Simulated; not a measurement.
The numbers below are computed, except where a source is named.
Species: Hf III. Configuration: [Kr] 4d10 4f14 5s2 5p5 5d3 (not the ground configuration).

Code: a radial shooting solver on a logarithmic mesh with Libxc functionals. Model: Dirac Kohn-Sham, PBE, spin-unpolarised, spherical densities, point nucleus; open shells fill j = l - 1/2 first.

Energy parts (eV):
| part | energy |
|---|---|
| total | -410775.77 |
| kinetic | 459599.42 |
| electron-nucleus | -1021916.72 |
| Hartree | 159955.04 |
| exchange-correlation | -8413.51 |

Orbitals (lengths in bohr, moments of r in powers of bohr; r(max) is where P^2 peaks):
| orbital | occ. | eigenvalue (eV) | <1/r> | r(max) | <r^4> |
|---|---|---|---|---|---|
| 1s1/2 | 2 | -65219.67 | 83.85 | 0.01190 | 6.619e-07 |
| 2s1/2 | 2 | -11161.14 | 20.32 | 0.06824 | 0.0001002 |
| 2p1/2 | 2 | -10659.55 | 20.28 | 0.05091 | 0.00006068 |
| 2p3/2 | 4 | -9467.543 | 17.23 | 0.05754 | 0.00008642 |
| 3s1/2 | 2 | -2556.551 | 7.454 | 0.1924 | 0.003730 |
| 3p1/2 | 2 | -2334.395 | 7.367 | 0.1804 | 0.003311 |
| 3p3/2 | 4 | -2078.939 | 6.581 | 0.1940 | 0.004305 |
| 3d3/2 | 4 | -1703.370 | 6.472 | 0.1524 | 0.002954 |
| 3d5/2 | 6 | -1647.662 | 6.284 | 0.1562 | 0.003201 |
| 4s1/2 | 2 | -529.2150 | 3.124 | 0.4378 | 0.08930 |
| 4p1/2 | 2 | -438.2302 | 3.013 | 0.4384 | 0.09863 |
| 4p3/2 | 4 | -379.7973 | 2.739 | 0.4674 | 0.1287 |
| 4d3/2 | 4 | -230.3818 | 2.519 | 0.4660 | 0.1711 |
| 4d5/2 | 6 | -219.6817 | 2.453 | 0.4753 | 0.1865 |
| 5s1/2 | 2 | -84.0993 | 1.187 | 1.015 | 3.066 |
| 5p1/2 | 2 | -58.1854 | 1.056 | 1.096 | 4.937 |
| 5p3/2 | 3 | -50.2419 | 0.9610 | 1.182 | 6.826 |
| 4f5/2 | 6 | -35.3895 | 1.939 | 0.4520 | 0.8520 |
| 4f7/2 | 8 | -33.6371 | 1.909 | 0.4572 | 0.9331 |
| 5d3/2 | 3 | -18.1648 | 0.6407 | 1.578 | 40.99 |
| 6s1/2 | 0 | -18.0040 | 0.4299 | 2.633 | 140.2 |
| 5d5/2 | 0 | -17.5370 | 0.6211 | 1.623 | 45.84 |
| 6p1/2 | 0 | -12.9848 | 0.3573 | 3.136 | 287.7 |
| 6p3/2 | 0 | -12.0659 | 0.3347 | 3.367 | 364.8 |

The highest occupied level is 5d3/2 at -18.165 eV. Summed over all electrons, <r^2> = 41.64 bohr^2, which gives a Langevin (diamagnetic) susceptibility term of -33 x 10^-6 cm^3/mol. The density falls to 0.001 e/bohr^3 at r = 3.79 bohr.

Run time: the calculation behind this took 0.23 s of wall time on one thread (processor not recorded).
